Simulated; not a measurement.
Born–Oppenheimer molecular dynamics of C₃H₁₀OSi (15 atoms, charge 0, multiplicity 1). It starts at the highest image of a converged band. Of that band: Beside the main top the profile has a ripple of under 15 meV (maxima at images 1, 5), which may be a very shallow well or noise. Neighbouring images differ by up to 3.9 eV, so the band resolves the path poorly. A vibrational analysis at the climbing image gives one clearly imaginary mode, 1759i cm⁻¹: a first-order saddle point.

Level of theory: RKS BHLYP-D4/6-31G*.

```
ensemble                      : NVE (velocity Verlet)
time step                     : 0.5 fs
steps asked                   : 200
starting velocities drawn for : 100 K
seed                          : 4332
```

Frames 1 fs apart, positions in Å, forces in eV/Å.

Velocities at 60.0 fs (Å/ps):

```
Si -2.42 -0.97 2.70
H 70.89 -0.39 -108.66
O -5.87 -4.32 10.27
C -2.39 1.87 3.88
H 66.86 2.52 -85.72
C 1.49 0.86 -0.07
C 2.92 5.33 -4.42
H -3.40 -2.02 -8.56
H 2.11 0.79 -5.00
H -15.20 2.07 1.52
H 0.02 -17.46 0.30
H 6.31 2.76 -4.42
H -2.48 -1.51 -11.73
H -1.90 12.87 -3.01
H 13.41 -0.30 -5.98
```

```xyz
15
Properties=species:S:1:pos:R:3:forces:R:3 time_fs=60.0 energy_less_start_eV=-1.599 T=1052
Si -0.365 0.043 0.277 2.08 -0.21 -2.30
H 4.587 -0.240 -5.276 0.19 0.06 -1.56
O -0.616 -0.130 1.838 -1.99 0.21 2.49
C 0.760 -0.550 1.682 0.12 0.09 -0.81
H 4.504 -0.265 -4.582 -0.19 -0.06 1.56
C -0.996 -1.138 -1.060 0.03 -0.65 1.51
C -0.081 1.743 -0.475 -0.81 0.58 0.90
H 0.867 -1.587 1.988 0.05 0.02 -0.32
H 1.437 0.080 2.263 -0.16 0.02 -0.40
H -0.727 -2.146 -0.750 -0.03 -0.07 0.07
H -0.478 -0.982 -1.984 0.05 0.40 -0.55
H -2.071 -1.156 -1.189 -0.11 0.29 -0.24
H -0.970 2.409 -0.492 0.42 -0.58 0.15
H 0.661 2.243 0.157 -0.02 0.00 -0.50
H 0.235 1.668 -1.508 0.37 -0.08 0.00
15
Properties=species:S:1:pos:R:3:forces:R:3 time_fs=61.0 energy_less_start_eV=-1.657 T=1085
Si -0.367 0.042 0.280 2.09 -0.09 -2.01
H 4.659 -0.240 -5.391 0.01 0.00 -0.05
O -0.622 -0.135 1.849 -1.82 0.25 2.10
C 0.758 -0.549 1.686 -0.06 0.01 -0.94
H 4.571 -0.262 -4.662 -0.01 0.00 0.05
C -0.995 -1.137 -1.059 0.02 -0.59 1.44
C -0.078 1.749 -0.479 -0.72 0.36 0.77
H 0.864 -1.589 1.978 0.09 0.04 -0.28
H 1.438 0.081 2.257 -0.11 0.06 -0.29
H -0.742 -2.144 -0.748 0.04 -0.22 0.14
H -0.478 -0.997 -1.986 0.10 0.44 -0.53
H -2.065 -1.152 -1.195 -0.25 0.32 -0.24
H -0.970 2.405 -0.503 0.37 -0.50 0.13
H 0.659 2.256 0.152 -0.03 -0.01 -0.46
H 0.250 1.667 -1.514 0.27 -0.07 0.18
15
Properties=species:S:1:pos:R:3:forces:R:3 time_fs=62.0 energy_less_start_eV=-1.677 T=1098
Si -0.369 0.041 0.281 2.09 0.02 -1.64
H 4.731 -0.240 -5.506 -0.15 -0.03 1.20
O -0.630 -0.139 1.861 -1.60 0.28 1.64
C 0.755 -0.547 1.688 -0.31 -0.07 -1.10
H 4.637 -0.260 -4.742 0.15 0.03 -1.20
C -0.993 -1.137 -1.057 0.04 -0.52 1.15
C -0.076 1.755 -0.483 -0.50 0.01 0.58
H 0.862 -1.591 1.966 0.13 0.05 -0.23
H 1.438 0.082 2.247 -0.03 0.13 -0.17
H -0.757 -2.145 -0.745 0.09 -0.30 0.18
H -0.477 -1.008 -1.994 0.04 0.43 -0.30
H -2.062 -1.145 -1.202 -0.28 0.34 -0.22
H -0.967 2.396 -0.512 0.16 -0.31 0.09
H 0.657 2.269 0.142 0.02 0.01 -0.35
H 0.268 1.666 -1.518 0.15 -0.06 0.36
15
Properties=species:S:1:pos:R:3:forces:R:3 time_fs=63.0 energy_less_start_eV=-1.697 T=1110
Si -0.369 0.040 0.282 2.05 0.12 -1.22
H 4.801 -0.240 -5.610 -0.20 -0.04 1.61
O -0.638 -0.143 1.874 -1.33 0.29 1.13
C 0.753 -0.545 1.690 -0.57 -0.11 -1.24
H 4.704 -0.257 -4.832 0.20 0.04 -1.61
C -0.991 -1.137 -1.055 0.02 -0.50 0.74
C -0.074 1.761 -0.486 -0.20 -0.44 0.42
H 0.861 -1.592 1.951 0.17 0.04 -0.16
H 1.438 0.085 2.236 0.05 0.18 -0.05
H -0.771 -2.148 -0.740 0.11 -0.28 0.17
H -0.475 -1.015 -2.004 -0.06 0.38 0.06
H -2.062 -1.135 -1.212 -0.21 0.34 -0.16
H -0.963 2.384 -0.521 -0.14 -0.04 0.03
H 0.655 2.282 0.129 0.09 0.07 -0.19
H 0.287 1.664 -1.518 0.03 -0.05 0.46
15
Properties=species:S:1:pos:R:3:forces:R:3 time_fs=64.0 energy_less_start_eV=-1.747 T=1140
Si -0.369 0.039 0.283 1.99 0.21 -0.77
H 4.869 -0.241 -5.699 -0.14 -0.02 1.15
O -0.647 -0.146 1.888 -1.04 0.30 0.62
C 0.750 -0.543 1.691 -0.78 -0.10 -1.32
H 4.773 -0.255 -4.937 0.14 0.02 -1.15
C -0.990 -1.138 -1.052 -0.06 -0.53 0.35
C -0.073 1.766 -0.488 0.07 -0.85 0.34
H 0.861 -1.593 1.934 0.19 0.03 -0.10
H 1.439 0.089 2.224 0.09 0.19 0.04
H -0.784 -2.154 -0.733 0.09 -0.17 0.11
H -0.474 -1.019 -2.013 -0.15 0.31 0.41
H -2.063 -1.121 -1.224 -0.04 0.31 -0.07
H -0.960 2.372 -0.530 -0.44 0.21 -0.03
H 0.654 2.295 0.114 0.16 0.12 -0.01
H 0.306 1.662 -1.515 -0.07 -0.05 0.44
15
Properties=species:S:1:pos:R:3:forces:R:3 time_fs=65.0 energy_less_start_eV=-1.785 T=1161
Si -0.368 0.038 0.283 1.90 0.30 -0.33
H 4.936 -0.242 -5.778 0.02 0.00 -0.14
O -0.657 -0.150 1.903 -0.73 0.29 0.11
C 0.746 -0.541 1.691 -0.92 -0.02 -1.32
H 4.844 -0.251 -5.053 -0.02 0.00 0.14
C -0.988 -1.139 -1.048 -0.20 -0.58 0.06
C -0.071 1.771 -0.491 0.22 -1.11 0.38
H 0.864 -1.593 1.917 0.21 0.02 -0.03
H 1.440 0.096 2.213 0.07 0.14 0.06
H -0.796 -2.161 -0.726 0.06 0.00 0.03
H -0.474 -1.019 -2.019 -0.18 0.24 0.64
H -2.064 -1.104 -1.236 0.15 0.27 0.03
H -0.961 2.361 -0.539 -0.59 0.36 -0.09
H 0.654 2.310 0.099 0.17 0.15 0.14
H 0.325 1.659 -1.507 -0.14 -0.06 0.31
15
Properties=species:S:1:pos:R:3:forces:R:3 time_fs=66.0 energy_less_start_eV=-1.769 T=1153
Si -0.367 0.038 0.284 1.78 0.37 0.07
H 5.004 -0.243 -5.859 0.21 0.01 -1.62
O -0.668 -0.153 1.917 -0.42 0.27 -0.37
C 0.742 -0.540 1.690 -0.97 0.09 -1.24
H 4.914 -0.248 -5.167 -0.21 -0.01 1.62
C -0.987 -1.141 -1.045 -0.37 -0.61 -0.05
C -0.070 1.775 -0.493 0.18 -1.15 0.53
H 0.868 -1.593 1.899 0.20 0.03 0.03
H 1.442 0.103 2.202 -0.01 0.04 0.04
H -0.807 -2.169 -0.718 0.02 0.16 -0.06
H -0.476 -1.018 -2.018 -0.13 0.18 0.71
H -2.065 -1.085 -1.248 0.30 0.20 0.13
H -0.968 2.354 -0.549 -0.51 0.35 -0.12
H 0.656 2.326 0.085 0.11 0.14 0.23
H 0.342 1.655 -1.496 -0.17 -0.08 0.10
15
Properties=species:S:1:pos:R:3:forces:R:3 time_fs=67.0 energy_less_start_eV=-1.769 T=1153
Si -0.365 0.037 0.284 1.62 0.44 0.42
H 5.073 -0.244 -5.954 0.24 0.00 -1.83
O -0.678 -0.157 1.931 -0.11 0.25 -0.81
C 0.736 -0.538 1.688 -0.94 0.21 -1.10
H 4.983 -0.245 -5.266 -0.24 0.00 1.83
C -0.986 -1.143 -1.041 -0.54 -0.57 0.00
C -0.068 1.778 -0.494 -0.02 -0.99 0.74
H 0.874 -1.593 1.882 0.18 0.05 0.07
H 1.444 0.112 2.192 -0.13 -0.08 0.00
H -0.819 -2.175 -0.711 -0.01 0.26 -0.13
H -0.480 -1.014 -2.011 0.01 0.13 0.60
H -2.062 -1.064 -1.258 0.36 0.12 0.22
H -0.979 2.351 -0.560 -0.22 0.21 -0.14
H 0.659 2.343 0.074 -0.02 0.07 0.27
H 0.358 1.651 -1.485 -0.18 -0.11 -0.15
15
Properties=species:S:1:pos:R:3:forces:R:3 time_fs=68.0 energy_less_start_eV=-1.800 T=1170
Si -0.362 0.036 0.284 1.43 0.49 0.72
H 5.144 -0.245 -6.065 0.07 0.00 -0.50
O -0.689 -0.160 1.945 0.18 0.22 -1.21
C 0.730 -0.536 1.685 -0.88 0.29 -0.93
H 5.049 -0.242 -5.349 -0.07 0.00 0.50
C -0.985 -1.145 -1.038 -0.67 -0.44 0.20
C -0.066 1.780 -0.495 -0.26 -0.73 0.91
H 0.882 -1.593 1.865 0.14 0.09 0.11
H 1.444 0.119 2.181 -0.23 -0.18 -0.04
H -0.830 -2.178 -0.705 -0.03 0.28 -0.16
H -0.483 -1.009 -1.998 0.20 0.09 0.35
H -2.056 -1.042 -1.267 0.31 0.05 0.28
H -0.993 2.349 -0.572 0.16 0.01 -0.13
H 0.662 2.361 0.065 -0.18 -0.03 0.25
H 0.372 1.645 -1.474 -0.17 -0.12 -0.34
15
Properties=species:S:1:pos:R:3:forces:R:3 time_fs=69.0 energy_less_start_eV=-1.775 T=1156
Si -0.359 0.036 0.285 1.20 0.52 0.94
H 5.216 -0.245 -6.181 -0.12 0.01 0.92
O -0.700 -0.163 1.958 0.46 0.19 -1.56
C 0.724 -0.534 1.681 -0.80 0.31 -0.74
H 5.115 -0.239 -5.427 0.12 -0.01 -0.92
C -0.985 -1.148 -1.034 -0.72 -0.22 0.46
C -0.065 1.782 -0.496 -0.45 -0.50 0.96
H 0.892 -1.592 1.849 0.09 0.13 0.14
H 1.443 0.124 2.171 -0.29 -0.23 -0.05
H -0.842 -2.179 -0.700 -0.04 0.19 -0.16
H -0.484 -1.004 -1.982 0.42 0.06 0.03
H -2.047 -1.019 -1.272 0.16 -0.02 0.30
H -1.004 2.348 -0.586 0.49 -0.17 -0.11
H 0.663 2.379 0.058 -0.33 -0.15 0.22
H 0.385 1.639 -1.467 -0.19 -0.12 -0.41
15
Properties=species:S:1:pos:R:3:forces:R:3 time_fs=70.0 energy_less_start_eV=-1.727 T=1128
Si -0.356 0.036 0.286 0.95 0.55 1.09
H 5.287 -0.246 -6.289 -0.21 0.02 1.58
O -0.710 -0.166 1.970 0.70 0.16 -1.86
C 0.716 -0.531 1.677 -0.73 0.26 -0.57
H 5.182 -0.237 -5.513 0.21 -0.02 -1.58
C -0.986 -1.151 -1.030 -0.67 0.07 0.67
C -0.063 1.783 -0.495 -0.51 -0.37 0.87
H 0.902 -1.589 1.835 0.02 0.16 0.15
H 1.438 0.128 2.159 -0.28 -0.22 -0.02
H -0.854 -2.179 -0.697 -0.03 0.03 -0.13
H -0.481 -0.997 -1.966 0.58 0.03 -0.24
H -2.037 -0.996 -1.276 -0.04 -0.06 0.28
H -1.012 2.345 -0.600 0.68 -0.27 -0.08
H 0.660 2.395 0.053 -0.42 -0.23 0.19
H 0.395 1.631 -1.464 -0.23 -0.10 -0.35
15
Properties=species:S:1:pos:R:3:forces:R:3 time_fs=71.0 energy_less_start_eV=-1.721 T=1125
Si -0.352 0.036 0.287 0.67 0.58 1.17
H 5.356 -0.247 -6.383 -0.19 0.02 1.36
O -0.720 -0.168 1.980 0.90 0.13 -2.11
C 0.708 -0.529 1.672 -0.66 0.15 -0.39
H 5.251 -0.234 -5.614 0.19 -0.02 -1.36
C -0.987 -1.154 -1.025 -0.51 0.39 0.73
C -0.062 1.784 -0.494 -0.43 -0.40 0.65
H 0.912 -1.585 1.822 -0.05 0.16 0.16
H 1.431 0.129 2.148 -0.22 -0.14 0.04
H -0.867 -2.177 -0.696 -0.03 -0.15 -0.09
H -0.473 -0.991 -1.952 0.62 -0.02 -0.34
H -2.027 -0.974 -1.276 -0.24 -0.10 0.23
H -1.013 2.339 -0.616 0.67 -0.28 -0.06
H 0.654 2.409 0.051 -0.44 -0.28 0.18
H 0.404 1.623 -1.464 -0.29 -0.05 -0.17
```

Of the whole run (100 fs, mean temperature of the second half 1116 K): The conserved energy stayed within 0.12 meV per atom of its start (net change 0.047 meV per atom), so the integration is sound. The kinetic energy rose, since the run started high on the potential surface and went downhill. It ends in pieces (C3H8OSi + H2), so much of that is their flight and rotation, not heat. A run of 0.1 ps of so small a system gives no equilibrium averages. The orbitals stay closed-shell, which can raise the energy where a bond breaks towards radicals; this wasn't checked here.

The run took 7.8 min on 2 threads of AMD EPYC 7R43 64-Core Processor (Zen 3), on a shared host, peak memory 0.24 GiB.
